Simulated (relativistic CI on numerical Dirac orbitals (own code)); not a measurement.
**Magnetism of Bk2+, 5f9, in a crystal field**

Calculated by Dirac-Coulomb-Breit CI, orbitals from a KLI potential per configuration, model QED, valence Slater integrals scaled by 0.7, one configuration in a parametric crystal field (own radial code).

Field parameters in Wybourne normalisation. The field is a parameter set, without covalency.

S is read from ⟨S²⟩ = S(S + 1).

Powder χT (cm³ K mol⁻¹) by Van Vleck's formula, with temperature-independent terms:

| Field | 2 K | 5 K | 10 K | 20 K | 50 K | 100 K | 200 K | 300 K |
| --- | --- | --- | --- | --- | --- | --- | --- | --- |
| D3h, B20 = 460, B40 = -1040, B60 = -770, B66 = -400 cm⁻¹ | 6.97 | 8.16 | 9.63 | 11 | 12.2 | 12.7 | 12.9 | 13 |
| D4h, B20 = 2060, B40 = -1260, B44 = 1720, B60 = -570, B64 = -250 cm⁻¹ | 11.4 | 11.5 | 11.7 | 12 | 12.4 | 12.6 | 12.8 | 12.8 |

Problem. For D3h, B20 = 460, B40 = -1040, B60 = -770, B66 = -400 cm⁻¹: what effective moment follows at 300 K?

Solution. μ_eff = √(8χT) = 10.18 μB. The LS value g√(J(J + 1)) of the free ion's 6H°_15/2 level is 10.65 μB. The level holds only 66 % of that term, so intermediate coupling accounts for much of any difference.
